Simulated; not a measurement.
Caution, from a PySCF single point (B3LYP-D3(BJ)/def2-TZVP) at this geometry: the restricted solution is unstable towards spin-unrestricted or complex orbitals, so a lower solution exists and this singlet may not be the ground state. This singlet is an excited state, 0.32 eV above the relaxed triplet at the level frozen-core CCSD(T)/6-31g // B3LYP-D3(BJ)/def2-TZVP (unnamed code).

A geometry relaxed with B3LYP-D3(BJ)/def2-TZVP (unnamed code), charge 1, multiplicity 1:

```xyz
10

H     -1.9237     1.2969     0.0643
C     -1.0060    -0.6816     0.1077
H      0.6037     2.1519    -0.1595
H      0.8385    -2.1381     0.0576
C      0.5031    -1.1111     0.0252
H      2.3131     0.0912    -0.1672
C      1.2422     0.0039    -0.0873
C     -1.0565     0.6581     0.0383
C      0.3111     1.1089    -0.0822
H     -1.8254    -1.3800     0.2032
```

**Question.** Write the SMILES of this molecule.

**Answer.** `C1=C[CH+]C=C1`
